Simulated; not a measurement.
Single points on cis-Mn(MeOH)2(tfac)2 (C12H16F6MnO6).

```yaml
crystal:
  periodic: [false, false, false]
  atoms:
    - {symbol: C, position_ang: [0.088576, -1.258621, 3.425258]}
    - {symbol: C, position_ang: [3.363798, 1.736418, 0.713891]}
    - {symbol: C, position_ang: [-2.064930, 0.770137, -0.083451]}
    - {symbol: C, position_ang: [-3.264726, 0.456209, -0.946902]}
    - {symbol: C, position_ang: [-1.736546, 2.139117, 0.177267]}
    - {symbol: C, position_ang: [-0.590321, 2.524233, 0.877388]}
    - {symbol: C, position_ang: [-0.331079, 4.021138, 1.123151]}
    - {symbol: C, position_ang: [0.289267, -2.914950, -0.599743]}
    - {symbol: C, position_ang: [-0.106247, -4.351250, -0.336389]}
    - {symbol: C, position_ang: [0.102848, -2.381608, -1.911718]}
    - {symbol: C, position_ang: [0.408229, -1.064688, -2.279346]}
    - {symbol: C, position_ang: [0.063870, -0.604803, -3.709497]}
    - {symbol: F, position_ang: [-0.219096, 4.267718, 2.447847]}
    - {symbol: F, position_ang: [-1.300319, 4.824634, 0.634116]}
    - {symbol: F, position_ang: [0.839302, 4.395010, 0.541821]}
    - {symbol: F, position_ang: [-0.964512, 0.284624, -3.665038]}
    - {symbol: F, position_ang: [-0.310387, -1.614369, -4.526812]}
    - {symbol: F, position_ang: [1.113871, 0.020532, -4.278601]}
    - {symbol: Mn, position_ang: [0.726726, -0.189933, 0.561352]}
    - {symbol: O, position_ang: [0.990162, -0.350305, 2.785413]}
    - {symbol: O, position_ang: [2.804063, 0.535712, 0.174736]}
    - {symbol: O, position_ang: [-1.377651, -0.213628, 0.335559]}
    - {symbol: O, position_ang: [0.329259, 1.768455, 1.352601]}
    - {symbol: O, position_ang: [0.751852, -2.263017, 0.389909]}
    - {symbol: O, position_ang: [0.914278, -0.138786, -1.560380]}
    - {symbol: H, position_ang: [0.682258, 0.574264, 2.922861]}
    - {symbol: H, position_ang: [0.193676, -1.216131, 4.530688]}
    - {symbol: H, position_ang: [0.351651, -2.272684, 3.071298]}
    - {symbol: H, position_ang: [-0.967428, -1.054640, 3.142598]}
    - {symbol: H, position_ang: [2.690528, 0.617315, -0.796880]}
    - {symbol: H, position_ang: [4.375555, 1.923731, 0.294745]}
    - {symbol: H, position_ang: [3.460773, 1.584271, 1.805384]}
    - {symbol: H, position_ang: [2.708713, 2.615287, 0.542535]}
    - {symbol: H, position_ang: [-3.735057, -0.486459, -0.607871]}
    - {symbol: H, position_ang: [-2.901943, 0.290720, -1.984217]}
    - {symbol: H, position_ang: [-4.009144, 1.274090, -0.968222]}
    - {symbol: H, position_ang: [-2.406431, 2.923093, -0.196376]}
    - {symbol: H, position_ang: [-1.031496, -4.356087, 0.276832]}
    - {symbol: H, position_ang: [0.679631, -4.847181, 0.265535]}
    - {symbol: H, position_ang: [-0.293776, -4.927272, -1.260279]}
    - {symbol: H, position_ang: [-0.317800, -3.040307, -2.681076]}
basis:
  gaussian: {orbitals: STO-3G}
magnetization: {spin_polarized: true, initial_magnetization: 5}
hamiltonian: {xc: hf}
scf: {omitted_lower_state_checks: [starts]}
output: {orbitals: {seedname: orbitals}}
```

The file start.molden holds the orbitals of an earlier run on this structure, at another level or in another basis.

```sh
$ dft run in.yaml --threads 4 --pin off --events-out ev --progress --plain --max-ram 46080MiB --backend cuda --devices 0, --max-vram 37GiB
```

Shortened log:

```
Functional definition: HF
2273 factors; integrals over basis functions are off by at most 3.0e-4 eV
mean field evaluation 1: about -71306.4635 eV, gradient 1.1e2 eV
mean field evaluation 2: about -71308.3375 eV, gradient 1.1e2 eV
mean field evaluation 4: about -71455.5141 eV, gradient 7.3e1 eV
mean field evaluation 8: about -71492.3234 eV, gradient 5.7e0 eV
mean field evaluation 16: about -71492.6656 eV, gradient 1.7e-1 eV
mean field evaluation 32: about -71492.7231 eV, gradient 1.6e-5 eV
mean field -71492.72313273 eV, -2627.3091156194 hartree, gradient 1.6e-5 eV, S^2 9.360603; 0 other end points of the search recorded, 0 dependent functions left out
reference -71492.72313273 eV, -2627.3091156194 hartree; 110, 105 occupied and 44, 49 virtual orbitals, 2273 factors
Total energy: -71492.72313273 eV, -2627.3091156194 hartree
Checks for a lower state left out: starts
```

Run time 6 s (4 threads of AMD EPYC 7R13 on a shared host and a share (37 GiB) of an NVIDIA H100 80GB HBM3), peak host memory 0.86 GiB.

As the first input, with `gaussian: {orbitals: def2-SVP, initial_orbitals: start.molden}`, `correlation: {method: mp2}` and without the key `hamiltonian` (abridged; 13 s):

```
Functional definition: HF
mean field -72334.21433284 eV, -2658.2333468405 hartree, gradient 2.8e-6 eV, S^2 8.752523
29 core orbitals not correlated: weight in the atoms' cores, before any rotation towards them, 1.000 or more for the frozen orbitals, at most 0.000 for the correlated occupied ones
second order -110.65792526 eV of doubles, -0.00000000 eV of singles
Total energy: -72444.87225811 eV, -2662.2999505873 hartree
Checks for a lower state left out: starts
```

The first input with `gaussian: {orbitals: def2-TZVP, fitting: {mean_field: def2-universal-jkfit}, initial_orbitals: start.molden}`, `hamiltonian: {xc: {name: B2PLYP}}` and without the key `output` (abridged; 27 s):

```
Functional definition: B2PLYP
mean field -72550.87490095 eV, -2666.1954758606 hartree, gradient 2.3e-6 eV, S^2 8.753788
29 core orbitals not correlated: weight in the atoms' cores, before any rotation towards them, 1.000 or more for the frozen orbitals, at most 0.000 for the correlated occupied ones
second order -170.56852136 eV of doubles, -0.00000000 eV of singles
Total energy: -72596.92871479 eV, -2667.8879223029 hartree
Checks for a lower state left out: starts
```

First input, but with `gaussian: {orbitals: def2-TZVP, fitting: {mean_field: def2-universal-jkfit}, initial_orbitals: start.molden}`, `hamiltonian: {xc: r2scan, dispersion: d4}` (abridged; 14 s):

```
Functional definition: r2SCAN
mean field -72610.49633968 eV, -2668.3865233210 hartree, gradient 8.0e-5 eV, S^2 8.758065
Total energy: -72610.94118064 eV, -2668.4028709248 hartree
Checks for a lower state left out: starts
```

First input, but with `gaussian: {orbitals: def2-TZVP, fitting: {mean_field: def2-universal-jkfit}, initial_orbitals: start.molden}`, `hamiltonian: {xc: pbe, dispersion: d4}`, `output: {forces: true, orbitals: {seedname: orbitals}}` (abridged; 13 s):

```
Functional definition: PBE
mean field -72579.43087033 eV, -2667.2448883794 hartree, gradient 2.6e-5 eV, S^2 8.758410
Total energy: -72580.82815088 eV, -2667.2962374924 hartree
Atom 0 force    -0.387457    -0.435899     0.274381 eV/Å
Atom 1 force     0.291750     0.519380     0.289238 eV/Å
Atom 2 force     0.055644     0.171351    -0.014684 eV/Å
Atom 3 force    -0.115619    -0.063202    -0.092019 eV/Å
Atom 4 force     0.037824     0.050410     0.041905 eV/Å
Atom 5 force    -0.235080    -0.223382    -0.153211 eV/Å
Atom 6 force    -0.029848    -0.230067    -0.122017 eV/Å
Atom 7 force    -0.003325     0.038300    -0.169332 eV/Å
Atom 8 force    -0.045826    -0.139444     0.075250 eV/Å
Atom 9 force     0.005326     0.053547    -0.046603 eV/Å
Atom 10 force    -0.031180    -0.270388     0.206889 eV/Å
Atom 11 force     0.033271    -0.069873     0.236484 eV/Å
Atom 12 force     0.009890     0.083010     0.195811 eV/Å
Atom 13 force    -0.087990     0.129042    -0.020691 eV/Å
Atom 14 force     0.102082     0.081327    -0.046368 eV/Å
Atom 15 force    -0.108864     0.094396    -0.049456 eV/Å
Atom 16 force    -0.041037    -0.081547    -0.137693 eV/Å
Atom 17 force     0.140074     0.079968    -0.132198 eV/Å
Atom 18 force    -0.167150    -0.039988    -0.075463 eV/Å
Atom 19 force     0.113837     0.238301    -0.016466 eV/Å
Atom 20 force    -0.041532    -0.146332    -0.223709 eV/Å
Atom 21 force    -0.116251     0.091897    -0.005729 eV/Å
Atom 22 force    -0.091325     0.142965    -0.075665 eV/Å
Atom 23 force    -0.028474    -0.053387    -0.094960 eV/Å
Atom 24 force    -0.058887    -0.125072    -0.119069 eV/Å
Atom 25 force     0.033693    -0.160458     0.031537 eV/Å
Atom 26 force    -0.002326     0.025108    -0.313677 eV/Å
Atom 27 force    -0.047387     0.296413     0.104243 eV/Å
Atom 28 force     0.303727    -0.031974     0.071474 eV/Å
Atom 29 force     0.066788     0.007514     0.151882 eV/Å
Atom 30 force    -0.291092    -0.078614     0.082560 eV/Å
Atom 31 force    -0.039367     0.011678    -0.309353 eV/Å
Atom 32 force     0.194935    -0.275375     0.013398 eV/Å
Atom 33 force     0.109995     0.256361    -0.080423 eV/Å
Atom 34 force    -0.119839     0.047280     0.259724 eV/Å
Atom 35 force     0.205054    -0.205726     0.020076 eV/Å
Atom 36 force     0.186006    -0.247725     0.102129 eV/Å
Atom 37 force     0.205962     0.005766    -0.150157 eV/Å
Atom 38 force    -0.179137     0.118446    -0.163874 eV/Å
Atom 39 force     0.056026     0.157091     0.213238 eV/Å
Atom 40 force     0.117113     0.178899     0.242596 eV/Å
Dipole moment:    -0.069582    -0.519538     0.449000 e Å
Checks for a lower state left out: starts
```

Geometry: PBE-D4/def2-SVP.

Correlated methods freeze 29 core orbitals; core or outer-core shells of Mn are correlated, in sets that lack core-valence functions. Single mean-field runs in def2-TZVP are fitted with def2-universal-jkfit. At HF/STO-3G the charge 0 sextet is spin-contaminated (final ⟨S²⟩ up to 9.36, 8.75 for a pure state). No other spin state of charge 0 was run.
